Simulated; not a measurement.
Species: Hs62+. Configuration: [Kr] 4d10. All-electron calculation, Dirac Kohn-Sham, PBEsol, spin-unpolarised, spherical densities, finite nucleus; Fermi nuclear charge, rms radius 5.97 fm (estimated from 0.836 A^(1/3) + 0.57 fm). Program: a radial shooting solver on a logarithmic mesh with Libxc functionals.

Radial electron density D(r) = 4 pi r^2 rho(r):

r (bohr),D(r) (e/bohr)
0.0007472,42.46
0.0009499,55.22
0.001208,70.78
0.001523,88.50
0.001936,109.3
0.002461,131.6
0.003104,152.8
0.003946,171.9
0.005016,184.8
0.006377,188.6
0.008042,182.9
0.01022,170.7
0.013,160.5
0.01639,162.3
0.02083,180.8
0.02649,206.3
0.0334,217.2
0.04246,202.2
0.05398,180.8
0.06808,186.5
0.08654,208.1
0.11,186.8
0.1387,123.9
0.1764,92.87
0.2242,104.3
0.2828,83.89
0.3595,33.63
0.457,5.856
0.5763,0.4218
0.7326,0.008355

D(r) has 4 maxima, at r = 0.00618, 0.0329, 0.0901, 0.230 bohr, and minima at 0.0143, 0.0580, 0.175 bohr, inside which lie 2.21, 10.70, 29.12 electrons.

Run time: the run behind this took 0.14 s on one thread of Intel Xeon Platinum 8259CL. The host was shared with other jobs.
